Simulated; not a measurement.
Consider the redistribution: `CO[SiH](N)S` + `C[O][Ga]([Cl])[Cl]` → `CO[SiH](S)Cl` + `C[O][Ga]([NH2])[Cl]`.

Program: an electronic-structure code. Geometries: PBE0-D4/def2-TZVP. ΔE: electronic, gas phase. CCSD(T)/CBS adds triple-zeta CCSD(T) − MP2 to the extrapolated MP2 energy (def2 sets, frozen cores). DFT in def2-TZVPP. B3LYP here is the variant with VWN-RPA as its local correlation; programs differ in this. For Ga outer-core shells are correlated without core-valence functions, which leaves a few kJ/mol of doubt a bond. Scalar relativity is left out up to krypton. One conformer a species, not always the lowest.

```tsv
level	ΔE (kJ/mol)	difference from CCSD(T)/CBS
r2SCAN-D4	35.0	5.1
PBE0-D4	34.3	4.4
B3LYP-D4	35.7	5.8
B3LYP	36.3	6.4
HF/def2-TZVPP	46.8	16.9
SCS-MP2/def2-TZVPP	32.8	2.9
HF/def2-QZVPP	46.4	16.5
MP2/def2-QZVPP	28.5	-1.4
SCS-MP2/def2-QZVPP	30.6	0.7
CCSD/CBS(def2)	31.1	1.2
CCSD(T)/CBS	29.9	0
```

Largest T1 diagnostic among the species: 0.013.

In def2-TZVPP, CCSD(T) changes the Hartree–Fock value by −12.5 kJ/mol (the triples alone add −1.1 kJ/mol) and MP2 changes it by −15.7 kJ/mol.

CCSD(T)/CBS has its own doubt, a few kJ/mol and more with outer-core shells, so smaller differences from it don't rank the levels.

Wall-clock times of runs on species here: PBE0-D4/def2-TZVP vibrational analysis (3 runs), 72 s to 2.5 min each. They ran on 2 to 4 threads of various AMD EPYC and Intel Xeon processors, plus one NVIDIA H100 GPU for one of the runs. Shared hosts and GPUs; development build.
